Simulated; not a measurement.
Polarisability of the thorium ion Th+, [Rn] 6d1 7s2, at imaginary frequency. Calculated with a radial shooting solver on a logarithmic mesh with Libxc functionals: scalar-relativistic Kohn-Sham, exchange-only LDA, spin-unpolarised, spherical densities, finite nucleus; Fermi nuclear charge, rms radius 5.7848 fm. Response by self-consistent Sternheimer equations with the Hartree and adiabatic exchange-only LDA kernel, the relativistic mass of each level held fixed and spin-orbit coupling left out.

w (hartree),alpha1(iw) (bohr^3)
0.00266,85.82
0.0143,85.39
0.0360,83.02
0.0697,76.21
0.118,63.51
0.186,47.34
0.280,32.41
0.413,21.29
0.605,13.75
0.892,8.647
1.35,5.130
2.12,2.779
3.59,1.320
6.94,0.4877
17.5,0.1105

Static values: alpha1 = 85.84 bohr^3 (12.72 angstrom^3; uncoupled 147.9). C6 = 1231, triple-dipole C9 = 73970 atomic units. One-pole (London) frequency 4 C6 / (3 alpha1^2) = 0.223 hartree, against 0.314 for minus the highest occupied eigenvalue.

Cost: the run behind this took 1 s on one thread (processor not recorded).
